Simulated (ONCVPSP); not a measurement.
## U: one change to an ONCV potential, before and after

| Item | Value |
| --- | --- |
| Element | U (Z = 92) |
| Generator | ONCVPSP 4.0.1 |
| Type | optimised norm-conserving Vanderbilt (ONCV) |
| Functional | PBE |
| Relativity | scalar-relativistic |
| Frozen core | [Xe] 4f14 5d10 |
| Valence charge | 14 |
| Reference configuration | 5f3 6s2 6p6 6d1 7s1.5 7p0.5 |
| Partial waves | 6s+7s: rc 2.45 bohr, ncon 4, nbas 8, qcut 5.7 1/bohr, 2 projectors; 6p+7p: rc 3.25 bohr, ncon 3, nbas 7, qcut 3.8 1/bohr, 2 projectors; 6d: rc 3.15 bohr, ncon 3, nbas 7, qcut 3.6 1/bohr, 1 projector; 5f: rc 1.40 bohr, ncon 4, nbas 9, qcut 8.4 1/bohr, 2 projectors, debl 2.9 Ha |
| Local potential | polynomial inside 1.30 bohr (lpopt 5, dvloc0 2 Ha) |
| Core correction | polynomial model core, fcfact 0.25 |

All-electron outer shells of the reference configuration (PBE, scalar-relativistic, ld1.x):

```tsv
shell	level (eV)	outermost node (bohr)	outermost maximum (bohr)
5p	-207.92	0.41	0.71
5d	-99.69	0.43	0.80
6s	-48.58	0.78	1.35
6p	-23.96	0.89	1.61
7s	-4.68	1.75	3.46
5f	-4.05	0.44	1.05
6d	-2.88	1.07	2.38
7p	-1.49	2.21	4.91
```

Change: core [Xe] 4f14 5d10 6s2, valence charge 12; reference 5f4 6p6 7s2; waves now 7s: rc 3.55 bohr, ncon 4, nbas 7, qcut 1.4 1/bohr, 2 projectors, debl 2.2 Ha; 6p: rc 2.70 bohr, ncon 4, nbas 8, qcut 5.7 1/bohr, 3 projectors, debl 4 Ha; d scattering state at 0.11 Ha: rc 3.10 bohr, ncon 4, nbas 8, qcut 3.7 1/bohr, 3 projectors, debl 0.6 Ha; 5f: rc 1.75 bohr, ncon 4, nbas 9, qcut 11.9 1/bohr, 2 projectors, debl 3 Ha; local potential polynomial inside 1.30 bohr (lpopt 4, dvloc0 4 Ha). In the d channel the program set the typed energies aside and used 0.050, 0.650, 1.250 Ha.

Cutoffs: the cutoffs (Ha) at which the residual kinetic energy of the hardest occupied pseudo-wave falls to 1 and 0.1 mHa per electron; they do not see the model core or the augmentation charge, which bear on the density cutoff. Errors are all-electron minus pseudo energies relative to the spin-unpolarised reference configuration.

Q: What does the change do?

A: The potential gets softer (85 Ha and 174 Ha → 40 Ha and 45 Ha); both files keep a bound ghost (s); the lowest positive-energy flag moves from p at 19.5 eV to s at 64.1 eV; the number of tests with a reliable result goes from 4 to 0. The shells moved into the core no longer need plane waves of their own. Several settings change at once here, so the effects cannot be laid on one of them.

| quantity | base | changed |
| --- | --- | --- |
| cutoff, loose | 85 Ha | 40 Ha |
| cutoff, tight | 174 Ha | 45 Ha |
| bound ghosts | s | s |
| GHOST(+) flags under 300 eV | p at 19.5 eV, d at 31.8 eV | s at 64.1 eV, p at 267.4 eV |
| tests with a reliable result | 4 of 4 | 0 of 4 |
| rms error of d²Exc/dni dnj with the model core, mHa | 0.93 | 1.97 |

 A true bound ghost makes a file unfit for plane-wave use even where its test errors are small: the radial tests pick states by their node count and pass the ghost by.

Of two timed runs behind this, the shorter took 7.3 s of wall time and the longer 8.2 s, on one thread (processor not recorded).
